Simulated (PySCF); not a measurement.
## Rn⁷⁶⁺: ionisation energy

Rn⁷⁶⁺ [Ne] → Rn⁷⁷⁺ [He] 2s2 2p5 [2p1/2^2 2p3/2^3, M_J = 3/2], as a difference of total energies. Computed with PySCF 2.14 in an even-tempered Gaussian basis (16 s from 67 bohr⁻², ratio 2.4; 13 p from 87 bohr⁻², ratio 2.4; 5 d from 300 bohr⁻², ratio 2.6; 4 f from 450 bohr⁻², ratio 2.6), with the two-component X2C-1e Hamiltonian. Correlated levels: nothing frozen; the 22 highest virtual spinors dropped. "Screened" scales the spin-orbit matrix elements by Boettger's factors to mimic the two-electron term; Breit and QED terms are absent.

```csv
method,ionisation energy (eV)
GHF (spin-free),22563.5
GMP2 (spin-free),22565.3
GHF (screened spin-orbit),21795.9
GMP2 (screened spin-orbit),21797.6
```

For this ion Breit and QED terms and the two-electron picture change, all absent here, outweigh the correlation shift from GHF to GMP2.

The spin-free rows lack the spin-orbit shift.

For comparison: 21770 ± 110 eV (theoretical estimate listed by NIST; NIST Atomic Spectra Database, ionization energies).
